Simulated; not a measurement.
Reactions of B₂FGaH₄, SMILES `[BH2][Ga]([BH2])[F]`.

Gas-phase electronic energies from the program, PBE0-D4/def2-TZVP geometries. CBS: MP2 limit from def2 TZ/QZ plus the TZ coupled-cluster correction, frozen cores. This one scheme is used for every species. Elements past krypton have def2 core potentials. For Ga, Ge, Sn, Te outer-core shells are correlated without core-valence functions, which leaves a few kJ/mol of doubt a bond. Scalar relativity is left out up to krypton. One conformer a species, not always the lowest.

(1) Order these by ΔE at CCSD(T)/CBS, lowest first. (Estimate.)
A. `[BH2][Ga]([BH2])[F]` + `[SiH3]S` → `BS[SiH3]` + `[BH2][GaH][F]`
B. `[BH2][Ga]([BH2])[F]` + `COCO` → `BCOCO` + `[BH2][GaH][F]`
C. `[BH2][Ga]([BH2])[F]` + `NB(O)Cl` → `BOB(N)Cl` + `[BH2][GaH][F]`
D. `[BH2][Ga]([BH2])[F]` + `CC(=O)O` → `BOC(C)=O` + `[BH2][GaH][F]`
E. `[BH2][Ga]([BH2])[F]` + `O[Si](O)(O)O` → `BO[Si](O)(O)O` + `[BH2][GaH][F]`
F. `[BH2][Ga]([BH2])[F]` + `[NH2][SnH2][OH]` → `[BH2][SnH2][NH2]` + `[BH2][Ga]([OH])[F]`
G. `[BH2][Ga]([BH2])[F]` + `NC[TeH]` → `BNC[TeH]` + `[BH2][GaH][F]`
H. `[BH2][Ga]([BH2])[F]` + `O[SiH2][GeH3]` → `BO[SiH2][GeH3]` + `[BH2][GaH][F]`

Largest T1 diagnostic: 0.015, for `BOC(C)=O`.

Answers

(1) G (-1.80 eV), H (-1.60 eV), E (-1.47 eV), C (-1.38 eV), D (-1.27 eV), A (-1.11 eV), F (-0.54 eV), B (-0.16 eV).

Wall times of runs on species here (6 to 12 atoms): PBE0-D4/def2-TZVP relaxation (19 runs), 7.5 s to 2 min each; PBE0-D4/def2-TZVP vibrational analysis (15 runs), 28 s to 4.1 min each. They ran on 2 to 4 threads of various AMD EPYC, Arm Neoverse and Intel Xeon processors (where recorded). Some hosts were shared with other jobs. The program was a development build.
